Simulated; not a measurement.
Results of a calculation; reference values are marked as such.
Rf3+, 101 electrons, occupied as [Rn] 5f14 7s1.

Code: a radial shooting solver on a logarithmic mesh with Libxc functionals. Model: Dirac Kohn-Sham, PBE, spin-unpolarised, spherical densities, finite nucleus; Fermi nuclear charge, rms radius 5.95 fm (estimated from 0.836 A^(1/3) + 0.57 fm).

Energy parts (hartree):
total: -38711.3862
kinetic: 51353.2485
electron-nucleus: -103505.1389
Hartree: 14045.4002
exchange-correlation: -604.8960

Orbitals (lengths in bohr, moments of r in powers of bohr; <r^-3> diverges for s and p1/2):
| orbital | occ. | eigenvalue (hartree) | <r^4> | <r^-3> |
|---|---|---|---|---|
| 1s1/2 | 2 | -5775.134 | 9.894e-08 | - |
| 2s1/2 | 2 | -1133.836 | 0.00001250 | - |
| 2p1/2 | 2 | -1100.418 | 6.793e-06 | - |
| 2p3/2 | 4 | -836.1318 | 0.00001646 | 55710 |
| 3s1/2 | 2 | -297.7523 | 0.0004451 | - |
| 3p1/2 | 2 | -281.8933 | 0.0003663 | - |
| 3p3/2 | 4 | -219.0870 | 0.0006947 | 14610 |
| 3d3/2 | 4 | -194.2087 | 0.0004255 | 2631 |
| 3d5/2 | 6 | -182.5415 | 0.0005051 | 1864 |
| 4s1/2 | 2 | -81.86760 | 0.008539 | - |
| 4p1/2 | 2 | -74.33996 | 0.008391 | - |
| 4p3/2 | 4 | -56.99359 | 0.01468 | 4122 |
| 4d3/2 | 4 | -45.17624 | 0.01438 | 715.5 |
| 4d5/2 | 6 | -42.17467 | 0.01659 | 490.6 |
| 4f5/2 | 6 | -26.60722 | 0.01469 | 129.6 |
| 4f7/2 | 8 | -25.75438 | 0.01571 | 119.1 |
| 5s1/2 | 2 | -20.16035 | 0.1338 | - |
| 5p1/2 | 2 | -16.96005 | 0.1513 | - |
| 5p3/2 | 4 | -12.31435 | 0.2688 | 1095 |
| 5d3/2 | 4 | -7.64163 | 0.3954 | 165.6 |
| 5d5/2 | 6 | -6.96331 | 0.4657 | 111.0 |
| 5f5/2 | 6 | -1.73282 | 1.990 | 17.61 |
| 5f7/2 | 8 | -1.62245 | 2.282 | 15.68 |
| 6s1/2 | 2 | -3.85616 | 3.022 | - |
| 6p1/2 | 2 | -2.85414 | 4.541 | - |
| 6p3/2 | 4 | -2.08435 | 9.536 | 168.6 |
| 7s1/2 | 1 | -1.02651 | 94.14 | - |

The highest occupied level is 7s1/2 at -27.933 eV. The electron density at the nucleus is 1.719e+07 e/bohr^3. Summed over all electrons, <r^2> = 51.30 bohr^2, which gives a Langevin (diamagnetic) susceptibility term of -40.6 x 10^-6 cm^3/mol. The density falls to 0.001 e/bohr^3 at r = 3.81 bohr.

Time and hardware: the run behind this took 0.27 s on one thread (processor not recorded).
